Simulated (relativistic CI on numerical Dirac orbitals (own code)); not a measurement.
Radial parameters of Ac LXXX

Method of calculation: Dirac-Coulomb-Breit CI, KLI orbitals optimised for each configuration, model QED, unscaled Slater integrals (own radial code, finite nucleus).

Slater integrals F^k, G^k are unscaled and averaged over j, outside the closed core 1s2; ζ comes from projecting the Hamiltonian with its Breit term on Σ l·s of the shell.

- 2s2 2p5 3s: ζ(2p) = 1.7846e+07, G^1(2p,3s) = 192490 cm⁻¹; <r>(2p) = 0.0536, <r^2>(2p) = 0.003543, <r>(3s) = 0.1414, <r^2>(3s) = 0.02297 (bohr units).
- 2s2 2p5 3p: ζ(2p) = 1.7845e+07, F^2(2p,3p) = 495940, G^0(2p,3p) = 206280, G^2(2p,3p) = 218910, ζ(3p) = 5.0044e+06 cm⁻¹; <r>(2p) = 0.05362, <r^2>(2p) = 0.003545, <r>(3p) = 0.1406, <r^2>(3p) = 0.02302 (bohr units).
- 2s2 2p5 3d: ζ(2p) = 1.7859e+07, F^2(2p,3d) = 622560, G^1(2p,3d) = 580200, G^3(2p,3d) = 334980, ζ(3d) = 666320 cm⁻¹; <r>(2p) = 0.05361, <r^2>(2p) = 0.003545, <r>(3d) = 0.1252, <r^2>(3d) = 0.01805 (bohr units).

Averages of the first 10 configurations, taken without configuration mixing, which lowers the lowest level and can move excited configurations by several eV; other configurations of the list can lie among them:

```csv
Configuration,Parity,States,Average energy above the lowest level (eV)
2s2 2p6,even,1,1.3
2s2 2p5 3s,odd,12,13164.7
2s2 2p5 3p,even,36,13987.6
2s2 2p5 3d,odd,60,14630.9
2s 2p6 3s,even,4,16042.7
2s 2p6 3p,odd,12,16857.2
2s 2p6 3d,even,20,17500.7
2s2 2p5 4s,odd,12,18394.6
2s2 2p5 4p,even,36,18732.1
2s2 2p5 4d,odd,60,18992.3
```

Timing: the run behind this took 1.1 s of wall time on one thread (processor not recorded).
